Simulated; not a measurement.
Reactions of C3H8OSi (`C=CCO[SiH3]`).

Computed with an electronic-structure code on PBE0-D4/def2-TZVP structures; ΔE is electronic, products minus reactants. CBS: MP2 limit from def2 TZ/QZ plus the TZ coupled-cluster correction, frozen cores. This one scheme is used for every species. Functionals use def2-TZVPP. No spin–orbit coupling; open shells (•) take unrestricted orbitals. Elements past krypton have def2 core potentials. For Cd outer-core shells are correlated without core-valence functions, which leaves a few kJ/mol of doubt a bond. One conformer a species, not always the lowest.

| reaction | r2SCAN-D4 (eV) | PBE0-D4 (eV) | PBE-D4 (eV) | CCSD(T)/CBS(def2) (eV) |
| --- | --- | --- | --- | --- |
| `C=CCO[SiH3]` → `C=CC[O]`• + `[SiH3]`• | 4.58 | 4.66 | 4.60 | 5.08 |
| `C=CCO[SiH3]` + acetic acid → `C=CCOC(C)=O` + silanol | -0.11 | -0.08 | -0.08 | -0.12 |
| `C=CCO[SiH3]` + `CB(N)[SiH3]` → `CB(N)[SiH2][SiH3]` + `C=CCO` | 0.69 | 0.58 | 0.52 | 0.77 |
| `C=CCO[SiH3]` + H–F → `C=CCF` + silanol | -0.12 | -0.06 | -0.07 | 0.01 |
| `C=CCO[SiH3]` + `OB(S)Cl` → `[SiH3]OB(S)Cl` + `C=CCO` | 0.00 | 0.00 | 0.01 | -0.02 |
| `C=CCO[SiH3]` + `[SiH3]S` → `[SiH3]OCS[SiH3]` + ethylene | 0.21 | 0.21 | 0.18 | 0.21 |
| `C=CCO[SiH3]` + H–F → `FCO[SiH3]` + ethylene | 0.15 | 0.23 | 0.20 | 0.29 |
| `C=CCO[SiH3]` → `CC(C)O[SiH]` | 0.23 | 0.11 | 0.06 | 0.19 |
| `C=CCO[SiH3]` + `[OH][Cd][Cl]` → `[SiH3][O][Cd][Cl]` + `C=CCO` | -0.23 | -0.24 | -0.19 | -0.23 |
| `C=CCO[SiH3]` → `C=CCO` + `[SiH2]` | 3.48 | 3.33 | 3.21 | 3.30 |

Largest T1 diagnostic: 0.020, for `C=CC[O]`•.

Wall times of runs on species here (2 to 15 atoms): PBE-D4/def2-TZVPP single point (21 runs), 0.2 to 4.8 s each on 2 to 4 threads, plus one NVIDIA H100 GPU for one of the runs; PBE0-D4/def2-TZVP vibrational analysis (19 runs), 0.9 s to 3.9 min each on 2 to 4 threads. They ran on various AMD EPYC and Arm Neoverse processors (where recorded). Some hosts and some GPUs were shared, so the times are rough. The program was a development build.
